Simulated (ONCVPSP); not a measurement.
**Pseudopotential generation for praseodymium: ONCV, PBE, scalar-relativistic.**

| Item | Value |
| --- | --- |
| Element | praseodymium (Pr) |
| Generator | ONCVPSP 4.0.1 |
| Type | optimised norm-conserving Vanderbilt (ONCV) |
| Functional | PBE |
| Relativity | scalar-relativistic |
| Frozen core | [Kr] 4d10 |
| Valence charge | 13 |
| Reference configuration | 4f3 5s2 5p6 6s1 (charge +1) |
| Partial waves | 5s+6s: rc 1.95 bohr, ncon 4, nbas 9, qcut 6 1/bohr, 2 projectors; 5p: rc 2.25 bohr, ncon 4, nbas 7, qcut 7.7 1/bohr, 2 projectors, debl 2.4 Ha; d scattering state at 0.38 Ha: rc 2.20 bohr, ncon 4, nbas 7, qcut 5.1 1/bohr, 2 projectors, debl 2 Ha; 4f: rc 1.20 bohr, ncon 4, nbas 8, qcut 13.3 1/bohr, 2 projectors, debl 1 Ha |
| Local potential | polynomial inside 1.15 bohr (lpopt 4, dvloc0 1 Ha) |
| Core correction | Teter function fitted to the true core (icmod 2), fcfact 0.4 |

All-electron outer shells of the reference configuration (PBE, scalar-relativistic, ld1.x):

| shell | level (eV) | outermost node (bohr) | outermost maximum (bohr) |
| --- | --- | --- | --- |
| 5s | -44.88 | 0.74 | 1.35 |
| 5p | -27.32 | 0.79 | 1.53 |
| 6s | -8.08 | 1.80 | 3.61 |
| 4f | -7.03 | – | 0.69 |

Task: Is a potential produced?

Result: No. ONCVPSP 4.0.1 stopped with "ERROR pspot: first pseudo wave function has node, program will stop": the optimised pseudo-wave of the first projector has a node, so the radial equation cannot be inverted for a potential. It happened in the s channel.

The ONCVPSP run behind this lasted 0.2 s of wall time on one thread (processor not recorded).
